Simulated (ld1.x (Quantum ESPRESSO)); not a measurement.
# Building the PAW potential for H (Z = 1) (PBE, scalar-relativistic).

The input file (ld1.x (Quantum ESPRESSO) 7.5):

```
&input
   title='H', zed=1., rel=1, dft='PBE', iswitch=3,
   config='1s1 2p-2',
   nld=2, rlderiv=1.00, eminld=-2.0, emaxld=5.0, deld=0.02
 /
 &inputp
   pseudotype=3, lpaw=.true., tm=.true., lloc=-1, rcloc=0.55,
   nlcc=.false.,
   which_augfun='PSQ', rmatch_augfun_nc=.true.,
   file_pseudopw='H.UPF', file_wfcaegen='ae.wfc', file_wfcncgen='nc.wfc', file_beta='beta', file_chi='chi', file_wfcusgen='us.wfc'
 /
3
1S  1  0   1.00   0.00  0.75  0.90  0.0
1S  1  0   0.00  -0.05  0.75  0.90  0.0
2P  2  1  -2.00   0.30  0.50  0.70  0.0
 &test
   configts(1)='1s1'
 /
```

Command:

```bash
ld1.x < H.in > H.out
```

The program printed (shortened: banner, matrices, multipoles, cross overlaps and the repeated all-electron block are left out):

```
Program LD1 v.7.5

     !!!!!!!!!!!!!!!!!!! WARNING !!!!!!!!!!!!!!!!!!!!!!!
     Message from routine ld1_readin:
     US requires at least two energies per channel 2P
     !!!!!!!!!!!!!!!!!!!!!!!!!!!!!!!!!!!!!!!!!!!!!!!!!!!
     --------------------------- All-electron run ----------------------------

     H
     scalar relativistic calculation

     atomic number is  1.00
     dft =PBE   lsd =0 sic =0 latt =0  beta=0.20 tr2=1.0E-14
     Exchange-correlation= PBE
                           (   1   4   3   4   0   0   0)
     mesh = 929 r(mesh) =  99.48432 a.u. xmin = -7.00 dx = 0.01250
     1 Ry =  13.60569312 eV, c = 137.03599908

     n l     nl                  e(Ry)          e(Ha)          e(eV)
     1 0     1S 1( 1.00)        -0.4772        -0.2386        -6.4927

     final scf error:  1.6E-15 reached in  21 iterations

     Etot =      -0.917879 Ry,      -0.458940 Ha,     -12.488386 eV

     Ekin =       0.894520 Ry,       0.447260 Ha,      12.170568 eV
     Encl =      -1.889285 Ry,      -0.944642 Ha,     -25.705025 eV
     Eh   =       0.579625 Ry,       0.289813 Ha,       7.886206 eV
     Exc  =      -0.502741 Ry,      -0.251370 Ha,      -6.840135 eV

     normalization and overlap integrals

     s(1S/1S) =  1.000000  <r> =   1.6358  <r2> =    3.6635  r(max) =   1.0253

     ------------------------ End of All-electron run ------------------------

     --------------------- Generating PAW atomic setup --------------------

      Generating local potential from pseudized AE potential:
      Matching radius rcloc =   0.5500

      Local pseudo, rcloc= 0.549 Estimated cut-off energy=    75.19 Ry

      Computing core charge for PAW:
      Integrated core pseudo-charge :   0.00
      Wfc-us  1S rcutus= 0.905  Estimated cut-off energy=    53.70 Ry
      Wfc-us  1S rcutus= 0.905  Estimated cut-off energy=    54.70 Ry
      Wfc-us  2P rcutus= 0.705  Estimated cut-off energy=   136.64 Ry

     Required augmentation: PSQ   radius:    0.900000

     Q pseudized with Bessel functions
     Expected ecutrho=     961.9255 due to l1=  1   l2=  1

     Estimated PAW energy =   -0.917880 Ryd

     ------------------- End of pseudopotential generation -------------------

     Computing logarithmic derivative in   0.99379
     Computing logarithmic derivative in   0.99379
     Computing the partial wave expansion
     R is outside the sphere for l=    0 j= 0.00
     R is outside the sphere for l=    0 j= 0.00
     R is outside the sphere for l=    1 j= 0.00

     ---------------------- Testing the pseudopotential ----------------------

     H
     scalar relativistic calculation

     atomic number is  1.00   valence charge is  1.00
     dft = SLA  PW   PBX  PBC   lsd =0 sic =0 latt =0  beta=0.20 tr2=1.0E-14
     mesh = 929 r(mesh) =  99.48432 xmin = -7.00 dx = 0.01250

     n l     nl             e AE (Ry)        e PS (Ry)    De AE-PS (Ry)
     1 0     1S   1( 1.00)       -0.47721       -0.47721        0.00000

     eps = 6.2E-16  iter =  3

     Etot =      -0.917879 Ry,      -0.458940 Ha,     -12.488386 eV
     Etotps =    -0.917884 Ry,      -0.458942 Ha,     -12.488454 eV

     Ekin =       0.894517 Ry,       0.447258 Ha,      12.170519 eV
     Encl =      -1.889286 Ry,      -0.944643 Ha,     -25.705047 eV
     Ehrt =       0.579626 Ry,       0.289813 Ha,       7.886217 eV
     Ecxc =      -0.502741 Ry,      -0.251371 Ha,      -6.840141 eV

     ---------------------- End of pseudopotential test ----------------------
```

Generation and configuration tests took about 0.53 s on one core of a shared server CPU.

Transferability test of the new file with ld1.x, input:

```
&input
   title='H', zed=1., rel=1, dft='PBE', iswitch=2,
   config='1s1 2p-2'
 /
 &test
   file_pseudo='H.UPF', nconf=2,
   configts(1)='1s1',
   configts(2)='1s0.5'
 /
```

```bash
ld1.x < H.test.in > H.test.out
```

Pseudopotential blocks of its output, shortened (energy terms left out):

```
     ---------------------- Testing the pseudopotential ----------------------

     n l     nl             e AE (Ry)        e PS (Ry)    De AE-PS (Ry)
     1 0     1S   1( 1.00)       -0.47721       -0.47721        0.00000

     eps = 6.2E-16  iter =  3

     Etot =      -0.917879 Ry,      -0.458940 Ha,     -12.488386 eV
     Etotps =    -0.917884 Ry,      -0.458942 Ha,     -12.488454 eV

     ---------------------- End of pseudopotential test ----------------------

          ---------------------- Testing the pseudopotential ----------------------

     n l     nl             e AE (Ry)        e PS (Ry)    De AE-PS (Ry)
     1 0     1S   1( 0.50)       -0.93203       -0.93203        0.00000

     eps = 2.6E-16  iter =  6

     Etot =      -0.567897 Ry,      -0.283948 Ha,      -7.726632 eV
     Etotps =    -0.567901 Ry,      -0.283950 Ha,      -7.726684 eV
     dEtot_ae =       0.349982 Ry
     dEtot_ps =       0.349984 Ry,   Delta E=      -0.000001 Ry

     ---------------------- End of pseudopotential test ----------------------
```
